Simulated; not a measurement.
The same ligand exchange along the group Al, Ga, In.

Program: an electronic-structure code. Geometries: PBE0-D4/def2-TZVP. ΔE: electronic, gas phase. CBS: MP2 limit from def2 TZ/QZ plus the TZ coupled-cluster correction, frozen cores. This one scheme is used for every species. Elements past krypton have def2 core potentials. For Br, Ga, In outer-core shells are correlated without core-valence functions, which leaves a few kJ/mol of doubt a bond. Scalar relativity is left out up to krypton. Each species was taken in one conformer, which may not be the lowest.

```
                                                 reaction  MP2/CBS(def2) (kcal/mol)  CCSD(T)/CBS(def2) (kcal/mol)
`[OH][Al]([Cl])[Br]` + CH₃OH → `C[O][Al]([OH])[Br]` + HCl                       6.7                           6.3
`[OH][Ga]([Cl])[Br]` + CH₃OH → `C[O][Ga]([OH])[Br]` + HCl                      13.7                          13.5
`[OH][In]([Cl])[Br]` + CH₃OH → `C[O][In]([OH])[Br]` + HCl                      21.2                          20.9
```

Largest T1 diagnostic: 0.015, for `C[O][In]([OH])[Br]`.

Wall times of runs on species here: PBE0-D4/def2-TZVP vibrational analysis (7 runs), 1.5 s to 9.2 min each. They ran on 2 to 4 threads of Intel Xeon at 2.6 GHz (where recorded), plus one NVIDIA H100 GPU for one of the runs. Some shared hosts and GPUs; development build.
